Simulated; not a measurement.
# Nudged elastic band run: BFH₄O₂

Input:

```yaml
crystal:
  periodic: [false, false, false]
  atoms:
    - { symbol: B, position_ang: [-0.017295, -0.329473, 0.232302] }
    - { symbol: H, position_ang: [-0.432351, -1.07593, 1.089437] }
    - { symbol: F, position_ang: [1.314664, -0.233865, 0.050568] }
    - { symbol: O, position_ang: [-0.783905, 0.077095, -0.826175] }
    - { symbol: H, position_ang: [-1.699815, -0.194006, -0.724053] }
    - { symbol: O, position_ang: [-0.098954, 1.442049, 1.3471] }
    - { symbol: H, position_ang: [-0.34789, 2.003015, 0.599954] }
    - { symbol: H, position_ang: [0.849346, 1.595013, 1.452369] }
basis:
  gaussian: { orbitals: def2-SVP }
hamiltonian:
  xc: pbe0
neb:
  order_check: false
  images: 9
  f_tol: 0.03
  max_iterations: 60
  final_atoms:
    - { symbol: B, position_ang: [-0.22815013, 0.53340752, -0.51867456] }
    - { symbol: H, position_ang: [0.28313871, -0.14741105, 3.43084256] }
    - { symbol: F, position_ang: [0.90967463, 0.22206671, -1.16321935] }
    - { symbol: O, position_ang: [-1.3992623, -0.01589805, -0.9025396] }
    - { symbol: H, position_ang: [-1.29499775, -0.61660389, -1.64635065] }
    - { symbol: O, position_ang: [-0.20272998, 1.39523743, 0.5231838] }
    - { symbol: H, position_ang: [0.68301568, 1.7240848, 0.70323921] }
    - { symbol: H, position_ang: [0.03311113, 0.18901453, 2.7950206] }
  initial_path:
    images:
      - { positions_ang: [[-0.017295, -0.329473, 0.232302], [-0.432351, -1.07593, 1.089437], [1.314664, -0.233865, 0.050568], [-0.783905, 0.077095, -0.826175], [-1.699815, -0.194006, -0.724053], [-0.098954, 1.442049, 1.3471], [-0.34789, 2.003015, 0.599954], [0.849346, 1.595013, 1.452369]] }
      - { positions_ang: [[-0.00493953, -0.27029227, 0.19768638], [-0.41352634, -0.85248775, 1.18135615], [1.3131447, -0.22591552, -0.01766669], [-0.81789276, 0.07555606, -0.84717121], [-1.67944209, -0.29590695, -0.74769458], [-0.04311574, 1.47220548, 1.19162992], [-0.21105279, 1.92663117, 0.79341705], [0.64062455, 1.45410778, 1.46994499]] }
      - { positions_ang: [[0.00741594, -0.21111153, 0.16307075], [-0.39470167, -0.62904549, 1.27327529], [1.3116254, -0.21796605, -0.08590139], [-0.85188052, 0.07401712, -0.86816742], [-1.65906918, -0.3978079, -0.77133616], [0.01272252, 1.50236196, 1.03615983], [-0.07421558, 1.85024735, 0.9868801], [0.43190309, 1.31320255, 1.48752098]] }
      - { positions_ang: [[0.01977141, -0.1519308, 0.12845513], [-0.37587701, -0.40560324, 1.36519444], [1.3101061, -0.21001657, -0.15413608], [-0.88586828, 0.07247818, -0.88916362], [-1.63869627, -0.49970886, -0.79497773], [0.06856079, 1.53251843, 0.88068975], [0.06262162, 1.77386352, 1.18034315], [0.22318164, 1.17229733, 1.50509697]] }
      - { positions_ang: [[0.03212688, -0.09275006, 0.0938395], [-0.35705235, -0.18216098, 1.45711359], [1.3085868, -0.2020671, -0.22237078], [-0.91985604, 0.07093924, -0.91015983], [-1.61832336, -0.60160981, -0.81861931], [0.12439905, 1.56267491, 0.72521967], [0.19945883, 1.69747969, 1.3738062], [0.01446018, 1.0313921, 1.52267296]] }
      - { positions_ang: [[0.04448235, -0.03356933, 0.05922388], [-0.33822769, 0.04128127, 1.54903273], [1.3070675, -0.19411762, -0.29060547], [-0.9538438, 0.0694003, -0.93115604], [-1.59795045, -0.70351076, -0.84226089], [0.18023731, 1.59283139, 0.56974959], [0.33629604, 1.62109586, 1.56726925], [-0.19426127, 0.89048688, 1.54024895]] }
      - { positions_ang: [[-0.01004415, 0.07982604, -0.05635581], [-0.21395441, 0.00354281, 1.9253947], [1.22758893, -0.11088076, -0.46512825], [-1.0429275, 0.05234063, -0.92543275], [-1.53735991, -0.68612939, -1.00307884], [0.10364385, 1.5533126, 0.56043643], [0.40563997, 1.64169365, 1.39446324], [-0.14878679, 0.75019241, 1.79120328]] }
      - { positions_ang: [[-0.06457064, 0.19322141, -0.1719355], [-0.08968113, -0.03419566, 2.30175666], [1.14811036, -0.02764389, -0.63965102], [-1.1320112, 0.03528096, -0.91970946], [-1.47676937, -0.66874801, -1.16389679], [0.02705039, 1.51379381, 0.55112327], [0.4749839, 1.66229144, 1.22165723], [-0.10331231, 0.60989794, 2.04215761]] }
      - { positions_ang: [[-0.11909714, 0.30661678, -0.28751519], [0.03459215, -0.07193412, 2.67811863], [1.06863178, 0.05559298, -0.8141738], [-1.2210949, 0.01822129, -0.91398618], [-1.41617883, -0.65136664, -1.32471475], [-0.04954306, 1.47427502, 0.54181012], [0.54432783, 1.68288923, 1.04885123], [-0.05783783, 0.46960347, 2.29311194]] }
      - { positions_ang: [[-0.17362363, 0.42001215, -0.40309487], [0.15886543, -0.10967258, 3.05448059], [0.98915321, 0.13882984, -0.98869658], [-1.3101786, 0.00116162, -0.90826289], [-1.35558829, -0.63398526, -1.4855327], [-0.12613652, 1.43475623, 0.53249696], [0.61367175, 1.70348701, 0.87604522], [-0.01236335, 0.329309, 2.54406627]] }
      - { positions_ang: [[-0.22815013, 0.53340752, -0.51867456], [0.28313871, -0.14741105, 3.43084256], [0.90967463, 0.22206671, -1.16321935], [-1.3992623, -0.01589805, -0.9025396], [-1.29499775, -0.61660389, -1.64635065], [-0.20272998, 1.39523743, 0.5231838], [0.68301568, 1.7240848, 0.70323921], [0.03311113, 0.18901453, 2.7950206]] }
```

Command:

```bash
$ dft run input.yaml --threads 1 --pin off --max-ram 2048MiB --backend cpu --events-out ev --progress --plain --runs-dir out
```

Output, in part (warnings, iteration lines):

```
NEB end point (image 0): max|allowed force component| = 1.737e-2 eV/Å (the criterion of neb.relax_end_points is 1.000e-2)
NEB end point (image 10): max|allowed force component| = 2.907e-2 eV/Å (the criterion of neb.relax_end_points is 1.000e-2)
NEB iter   1: max|band force component| = 4.396e2 eV/Å  barrier→ = 69.8077 eV  barrier← = 70.7217 eV  Δτ_max = 0.2000 Å  (272 SCF iters)
NEB iter   2: max|band force component| = 2.231e2 eV/Å  barrier→ = 43.8779 eV  barrier← = 44.7919 eV  Δτ_max = 0.2000 Å  (298 SCF iters)
NEB iter   3: max|band force component| = 9.994e1 eV/Å  barrier→ = 18.9621 eV  barrier← = 19.8760 eV  Δτ_max = 0.1977 Å  (276 SCF iters)
NEB iter   4: max|band force component| = 4.423e1 eV/Å  barrier→ = 8.9554 eV  barrier← = 9.8693 eV  Δτ_max = 0.1917 Å  (274 SCF iters)
NEB iter   5: max|band force component| = 2.564e1 eV/Å  barrier→ = 3.8374 eV  barrier← = 4.7513 eV  Δτ_max = 0.1853 Å  (273 SCF iters)
NEB iter   6: max|band force component| = 1.578e1 eV/Å  barrier→ = 2.3444 eV  barrier← = 3.2583 eV  Δτ_max = 0.2000 Å  (261 SCF iters)
NEB iter   7: max|band force component| = 1.373e1 eV/Å  barrier→ = 2.4598 eV  barrier← = 3.3737 eV  Δτ_max = 0.1052 Å  (275 SCF iters)
NEB iter   8: max|band force component| = 1.192e1 eV/Å  barrier→ = 1.8975 eV  barrier← = 2.8114 eV  Δτ_max = 0.1005 Å  (252 SCF iters)
NEB iter   9: max|band force component| = 8.105e0 eV/Å  barrier→ = 1.0613 eV  barrier← = 1.9753 eV  Δτ_max = 0.1020 Å  (255 SCF iters)
NEB iter  10: max|band force component| = 3.563e0 eV/Å  barrier→ = 0.8400 eV  barrier← = 1.7539 eV  Δτ_max = 0.1947 Å  (255 SCF iters)
NEB iter  11: max|band force component| = 3.346e0 eV/Å  barrier→ = 0.4487 eV  barrier← = 1.3627 eV  Δτ_max = 0.1943 Å  (271 SCF iters)
NEB iter  12: max|band force component| = 2.831e0 eV/Å  barrier→ = 0.4851 eV  barrier← = 1.3991 eV  Δτ_max = 0.1946 Å  (258 SCF iters)
NEB iter  13: max|band force component| = 2.647e0 eV/Å  barrier→ = 0.4669 eV  barrier← = 1.3809 eV  Δτ_max = 0.1986 Å  (263 SCF iters)
NEB iter  14: max|band force component| = 1.029e0 eV/Å  barrier→ = 0.3171 eV  barrier← = 1.2310 eV  Δτ_max = 0.2000 Å  (247 SCF iters)
NEB iter  15: max|band force component| = 5.532e0 eV/Å  barrier→ = 1.1450 eV  barrier← = 2.0589 eV  Δτ_max = 0.1018 Å  (255 SCF iters)
NEB iter  16: max|band force component| = 1.390e0 eV/Å  barrier→ = 0.3110 eV  barrier← = 1.2250 eV  Δτ_max = 0.2000 Å  (242 SCF iters)
NEB iter  17: max|band force component| = 6.996e-1 eV/Å  barrier→ = 0.6091 eV  barrier← = 1.5230 eV  Δτ_max = 0.1999 Å  (250 SCF iters)
NEB iter  18: max|band force component| = 5.984e-1 eV/Å  barrier→ = 0.8176 eV  barrier← = 1.7315 eV  Δτ_max = 0.2000 Å  (252 SCF iters)
NEB iter  19: max|band force component| = 1.172e0 eV/Å  barrier→ = 0.9479 eV  barrier← = 1.8618 eV  Δτ_max = 0.1010 Å  (248 SCF iters)
NEB iter  20: max|band force component| = 7.011e-1 eV/Å  barrier→ = 0.9310 eV  barrier← = 1.8450 eV  Δτ_max = 0.1020 Å  (255 SCF iters)
NEB iter  21: max|band force component| = 5.826e-1 eV/Å  barrier→ = 0.8995 eV  barrier← = 1.8134 eV  Δτ_max = 0.1015 Å  (260 SCF iters)
NEB iter  22: max|band force component| = 5.141e-1 eV/Å  barrier→ = 0.9331 eV  barrier← = 1.8471 eV  Δτ_max = 0.0999 Å  (254 SCF iters)
NEB iter  23: max|band force component| = 9.818e-1 eV/Å  barrier→ = 0.8817 eV  barrier← = 1.7956 eV  CI = image 4  Δτ_max = 0.1000 Å  (257 SCF iters)
NEB iter  24: max|band force component| = 1.857e0 eV/Å  barrier→ = 1.0107 eV  barrier← = 1.9246 eV  CI = image 4  Δτ_max = 0.0503 Å  (261 SCF iters)
NEB iter  25: max|band force component| = 1.929e0 eV/Å  barrier→ = 1.0246 eV  barrier← = 1.9385 eV  CI = image 4  Δτ_max = 0.1030 Å  (247 SCF iters)
NEB iter  26: max|band force component| = 2.079e0 eV/Å  barrier→ = 1.0167 eV  barrier← = 1.9306 eV  CI = image 4  Δτ_max = 0.2000 Å  (253 SCF iters)
NEB iter  27: max|band force component| = 1.890e0 eV/Å  barrier→ = 0.6849 eV  barrier← = 1.5988 eV  CI = image 4  Δτ_max = 0.1991 Å  (252 SCF iters)
NEB iter  28: max|band force component| = 3.702e-1 eV/Å  barrier→ = 0.5285 eV  barrier← = 1.4424 eV  CI = image 4  Δτ_max = 0.2000 Å  (259 SCF iters)
NEB iter  29: max|band force component| = 6.362e-1 eV/Å  barrier→ = 0.4340 eV  barrier← = 1.3479 eV  CI = image 4  Δτ_max = 0.0999 Å  (260 SCF iters)
NEB iter  30: max|band force component| = 5.568e-1 eV/Å  barrier→ = 0.3979 eV  barrier← = 1.3119 eV  CI = image 4  Δτ_max = 0.1001 Å  (254 SCF iters)
NEB iter  31: max|band force component| = 4.352e-1 eV/Å  barrier→ = 0.3677 eV  barrier← = 1.2817 eV  CI = image 4  Δτ_max = 0.1000 Å  (255 SCF iters)
NEB iter  32: max|band force component| = 5.630e-1 eV/Å  barrier→ = 0.3425 eV  barrier← = 1.2565 eV  CI = image 4  Δτ_max = 0.0501 Å  (257 SCF iters)
NEB iter  33: max|band force component| = 5.541e-1 eV/Å  barrier→ = 0.3332 eV  barrier← = 1.2471 eV  CI = image 4  Δτ_max = 0.1013 Å  (256 SCF iters)
NEB iter  34: max|band force component| = 6.909e-1 eV/Å  barrier→ = 0.3221 eV  barrier← = 1.2360 eV  CI = image 4  Δτ_max = 0.2000 Å  (258 SCF iters)
NEB iter  35: max|band force component| = 1.428e0 eV/Å  barrier→ = 0.3542 eV  barrier← = 1.2681 eV  CI = image 2  Δτ_max = 0.2000 Å  (258 SCF iters)
NEB iter  36: max|band force component| = 1.069e0 eV/Å  barrier→ = 0.3457 eV  barrier← = 1.2597 eV  CI = image 4  Δτ_max = 0.1958 Å  (258 SCF iters)
NEB iter  37: max|band force component| = 1.311e0 eV/Å  barrier→ = 0.2831 eV  barrier← = 1.1970 eV  CI = image 4  Δτ_max = 0.1002 Å  (258 SCF iters)
NEB iter  38: max|band force component| = 1.824e0 eV/Å  barrier→ = 0.2351 eV  barrier← = 1.1490 eV  CI = image 2  Δτ_max = 0.1002 Å  (260 SCF iters)
NEB iter  39: max|band force component| = 1.592e0 eV/Å  barrier→ = 0.2505 eV  barrier← = 1.1644 eV  CI = image 4  Δτ_max = 0.1970 Å  (257 SCF iters)
NEB iter  40: max|band force component| = 1.121e0 eV/Å  barrier→ = 0.1624 eV  barrier← = 1.0763 eV  CI = image 4  Δτ_max = 0.2000 Å  (252 SCF iters)
NEB iter  41: max|band force component| = 7.873e-1 eV/Å  barrier→ = 0.1680 eV  barrier← = 1.0820 eV  CI = image 4  Δτ_max = 0.2000 Å  (257 SCF iters)
NEB iter  42: max|band force component| = 1.225e0 eV/Å  barrier→ = 0.1707 eV  barrier← = 1.0846 eV  CI = image 4  Δτ_max = 0.1003 Å  (257 SCF iters)
NEB iter  43: max|band force component| = 8.048e-1 eV/Å  barrier→ = 0.0984 eV  barrier← = 1.0123 eV  CI = image 4  Δτ_max = 0.1003 Å  (254 SCF iters)
NEB iter  44: max|band force component| = 1.677e0 eV/Å  barrier→ = 0.1232 eV  barrier← = 1.0371 eV  CI = image 3  Δτ_max = 0.1009 Å  (254 SCF iters)
NEB iter  45: max|band force component| = 9.229e-1 eV/Å  barrier→ = 0.1639 eV  barrier← = 1.0778 eV  CI = image 4  Δτ_max = 0.2000 Å  (249 SCF iters)
NEB iter  46: max|band force component| = 1.753e0 eV/Å  barrier→ = 0.3926 eV  barrier← = 1.3065 eV  CI = image 4  Δτ_max = 0.2000 Å  (257 SCF iters)
NEB iter  47: max|band force component| = 3.913e0 eV/Å  barrier→ = 0.7334 eV  barrier← = 1.6474 eV  CI = image 4  Δτ_max = 0.1006 Å  (262 SCF iters)
NEB iter  48: max|band force component| = 3.247e0 eV/Å  barrier→ = 0.7558 eV  barrier← = 1.6697 eV  CI = image 4  Δτ_max = 0.2000 Å  (260 SCF iters)
NEB iter  49: max|band force component| = 2.827e0 eV/Å  barrier→ = 0.8715 eV  barrier← = 1.7854 eV  CI = image 4  Δτ_max = 0.2000 Å  (249 SCF iters)
NEB iter  50: max|band force component| = 3.270e0 eV/Å  barrier→ = 0.9451 eV  barrier← = 1.8590 eV  CI = image 4  Δτ_max = 0.1996 Å  (258 SCF iters)
NEB iter  51: max|band force component| = 3.359e0 eV/Å  barrier→ = 0.9925 eV  barrier← = 1.9064 eV  CI = image 4  Δτ_max = 0.1988 Å  (247 SCF iters)
NEB iter  52: max|band force component| = 3.739e0 eV/Å  barrier→ = 1.0634 eV  barrier← = 1.9773 eV  CI = image 4  Δτ_max = 0.1986 Å  (250 SCF iters)
NEB iter  53: max|band force component| = 4.414e0 eV/Å  barrier→ = 1.1665 eV  barrier← = 2.0804 eV  CI = image 4  Δτ_max = 0.1982 Å  (251 SCF iters)
NEB iter  54: max|band force component| = 4.780e0 eV/Å  barrier→ = 1.2467 eV  barrier← = 2.1607 eV  CI = image 4  Δτ_max = 0.2000 Å  (247 SCF iters)
NEB iter  55: max|band force component| = 4.784e0 eV/Å  barrier→ = 1.1384 eV  barrier← = 2.0523 eV  CI = image 4  Δτ_max = 0.2000 Å  (251 SCF iters)
NEB iter  56: max|band force component| = 4.614e0 eV/Å  barrier→ = 1.3479 eV  barrier← = 2.2618 eV  CI = image 5  Δτ_max = 0.2000 Å  (260 SCF iters)
NEB iter  57: max|band force component| = 2.629e0 eV/Å  barrier→ = 1.8604 eV  barrier← = 2.7743 eV  CI = image 5  Δτ_max = 0.2000 Å  (258 SCF iters)
NEB iter  58: max|band force component| = 2.587e0 eV/Å  barrier→ = 2.1007 eV  barrier← = 3.0147 eV  CI = image 5  Δτ_max = 0.2000 Å  (259 SCF iters)
NEB iter  59: max|band force component| = 2.708e0 eV/Å  barrier→ = 1.6466 eV  barrier← = 2.5605 eV  CI = image 5  Δτ_max = 0.2000 Å  (243 SCF iters)
NEB iter  60: max|band force component| = 3.408e0 eV/Å  barrier→ = 1.0999 eV  barrier← = 2.0139 eV  CI = image 5  Δτ_max = 0.1989 Å  (259 SCF iters)
Error: NEB band did not converge after 60 iterations: max|band force component| = 3.41e0 eV/Å (threshold 3.0e-2); raise `neb.max_iterations` in a new run, which can start from the last band evaluated (`neb.initial_path`, with `crystal.atoms` and `neb.final_atoms` set to its first and last images), …
```

The run ended unconverged. The band didn't meet its force threshold, so its energies are provisional: the largest band force was still 3.41 eV/Å, and over the last iterations the top moved between 1.10 and 2.10 eV. Neighbouring images lie up to 1.8 Å apart, so the band is torn or far too coarse. Inner images lie below an end point, which means an intermediate or an end that isn't the lowest structure nearby. The orbitals stay closed-shell, which can raise the energy where a bond breaks towards radicals; this wasn't checked here.

Final band (atoms are numbered from 1 in the order of the input):

```csv
image,path coordinate (Å),energy (eV),B1–H2 (Å),O6–H8 (Å),B1–O6 (Å)
0,0.00,0.00,1.21,0.97,2.09
1,1.29,0.22,1.22,0.96,2.27
2,2.59,0.79,1.22,0.95,2.73
3,4.28,0.14,1.21,0.97,2.15
4,6.04,0.16,1.21,0.96,1.83
5,7.81,1.10,1.74,1.60,1.38
6,9.64,-0.83,2.42,2.44,1.36
7,11.48,-0.95,3.57,3.53,1.36
8,13.32,-0.91,4.18,4.14,1.35
9,15.16,-0.89,3.51,3.11,1.35
10,17.00,-0.91,4.04,2.58,1.35
```

The run took 20 min on 1 thread of Arm Neoverse V1 (shared host), peak memory 0.16 GiB.
